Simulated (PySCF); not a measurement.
C4H5BS.
InChI=1S/C4H5BS/c5-4-2-1-3-6-4/h1-3H,5H2

Computed with PBE0-D3(BJ)/def2-SVP geometry optimisation, gas phase in PySCF.

Masses are those of the commonest isotopes; rigid-rotor values at the optimised geometry. 

(1) Give the principal moments of inertia and the rotational constants in MHz.

(2) Classify the top.

(3) What does the inertial defect say?

(4) Give the coordinates in the principal-axis frame, origin at the centre of mass.

(5) Which types of transition are allowed, and where do some lines up to J = 2 fall?

(6) Estimate the classical rotational partition function at 25 K, 100 K and 500 K.

## Answers

(1) Ia = 95.01, Ib = 152.11, Ic = 247.12 u·Å²; 505379 MHz·u·Å²/I gives A = 5319, B = 3323, C = 2045 MHz.

(2) An asymmetric top: κ = (2 × 3323 − 5319 − 2045)/(5319 − 2045) = -0.22.

(3) Planar: Δ = Ic − Ia − Ib = 0.00 u·Å². For a rigid frame Δ = −2 Σ m c², so it vanishes when all atoms lie in the ab plane; here none is more than 0.01 Å from it.

(4) The sense of each axis is arbitrary; atoms in the order of the calculation.
```json
{"atom": "B1", "mass (u)": "11.009", "a (Å)": "2.384", "b (Å)": "-0.173", "c (Å)": "0.000"}
{"atom": "C2", "mass (u)": "12.000", "a (Å)": "0.867", "b (Å)": "-0.268", "c (Å)": "0.001"}
{"atom": "C3", "mass (u)": "12.000", "a (Å)": "0.062", "b (Å)": "-1.405", "c (Å)": "0.000"}
{"atom": "C4", "mass (u)": "12.000", "a (Å)": "-1.320", "b (Å)": "-1.128", "c (Å)": "0.000"}
{"atom": "C5", "mass (u)": "12.000", "a (Å)": "-1.573", "b (Å)": "0.230", "c (Å)": "0.000"}
{"atom": "S6", "mass (u)": "31.972", "a (Å)": "-0.140", "b (Å)": "1.147", "c (Å)": "0.000"}
{"atom": "H7", "mass (u)": "1.008", "a (Å)": "3.034", "b (Å)": "-1.193", "c (Å)": "-0.002"}
{"atom": "H8", "mass (u)": "1.008", "a (Å)": "2.941", "b (Å)": "0.899", "c (Å)": "0.001"}
{"atom": "H9", "mass (u)": "1.008", "a (Å)": "0.487", "b (Å)": "-2.410", "c (Å)": "-0.001"}
{"atom": "H10", "mass (u)": "1.008", "a (Å)": "-2.106", "b (Å)": "-1.884", "c (Å)": "0.000"}
{"atom": "H11", "mass (u)": "1.008", "a (Å)": "-2.548", "b (Å)": "0.718", "c (Å)": "0.000"}
```

(5) The dipole components are |μa| = 2.05 D, |μb| = 0.56 D, |μc| = 0.00 D; the mirror of this Cs structure is the ab plane, so μc vanishes by symmetry and there are no c-type lines. The squared components, which scale the intensities, stand as 1.00 : 0.07 (a : b). Some lines, for components of 0.1 D or more:

```csv
type,branch,"J(Ka,Kc)",MHz,lower level (cm⁻¹)
a,Q,"2(2,0) ← 2(2,1)",446,0.889
a,Q,"1(1,0) ← 1(1,1)",1277,0.246
b,Q,"1(1,0) ← 1(0,1)",3274,0.179
b,Q,"2(1,1) ← 2(0,2)",4997,0.522
b,Q,"2(2,0) ← 2(1,1)",6436,0.689
b,R,"1(1,1) ← 0(0,0)",7364,0.000
b,R,"2(1,2) ← 1(0,1)",11455,0.179
a,R,"2(1,1) ← 1(1,0)",12013,0.288
b,R,"2(2,1) ← 1(1,0)",18003,0.288
b,R,"2(2,0) ← 1(1,1)",19726,0.246
```

(6) Point group Cs, symmetry number σ = 1; q = (√π/σ)·√((kT/h)³/(ABC)), k/h = 20836.6 MHz/K: 3510 at 25 K, 28000 at 100 K, 314000 at 500 K.

No frequency check. Zero-point vibration and centrifugal distortion are left out. Quadrupole hyperfine structure (11B) is left out.

Time: 19 s; peak memory 0.47 GiB. Hardware: one thread, Arm Neoverse V2 (aarch64) (shared host). This is the geometry optimisation.
